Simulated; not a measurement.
The structure below was handed to an optimiser as a first guess. C2H7NSi (intended: SMILES [H]/N=C\[SiH2]C), torsions set: N2-C3-Si4-C5 = 180 deg, C3-Si4-C5-H9 = 180 deg.

```xyz
11

H      1.7618     2.1993    -0.6962
N      1.8779     1.2892    -1.1659
C      1.1215     0.2900    -0.8897
Si    -0.2237     0.4262     0.3717
C     -1.1167    -1.2070     0.5148
H      1.2719    -0.6539    -1.4015
H      0.3616     0.7770     1.6740
H     -1.1747     1.4705    -0.0368
H     -1.9231    -1.1231     1.2720
H     -1.5575    -1.4745    -0.4674
H     -0.3989    -1.9938     0.8250
```
Charge 0, spin multiplicity 1.

Method: PBE/def2-TZVP, restricted.

After 7 energy evaluations the energy has fallen by 19.26 kJ/mol and the intended bonds are there. The end point (Cs): first-order saddle, 80i cm⁻¹. The set torsions now read 180, -180°. The lowest imaginary mode moves mainly H6, H1. The symmetry of the start probably held the run here.
Followed downhill from there, the structure relaxes by a further 3.87 kJ/mol and now the bonds are those of the previous point (now against before: another conformation, C–Si–C–N torsions 121° against 180°). The end point (C1): minimum. The set torsions now read -121, -180°.

Final geometry:
```xyz
11

H      2.2792     1.3957    -0.0134
N      2.1553     0.9847    -0.9550
C      0.9701     0.5109    -1.0858
Si    -0.4099     0.5159     0.2259
C     -0.9844    -1.2293     0.6367
H      0.7538     0.0523    -2.0702
H      0.1640     1.2010     1.4302
H     -1.5668     1.3203    -0.2880
H     -1.7829    -1.2047     1.3921
H     -1.3806    -1.7317    -0.2575
H     -0.1560    -1.8340     1.0315
```

Another start of this set ends 0.65 kJ/mol lower at this level (same bonds; that end against this one: another conformation, C–Si–C–N torsions 0° against 121°; Cs). Bonds are judged by distance (1.2 times the sum of covalent radii, 1.32 for bridging hydrogen, 1.5 where pieces are held stiffly; atoms across a flat four-ring of two O, N, S or halogen bridges, and doubly bridged s-block atoms, are not joined).
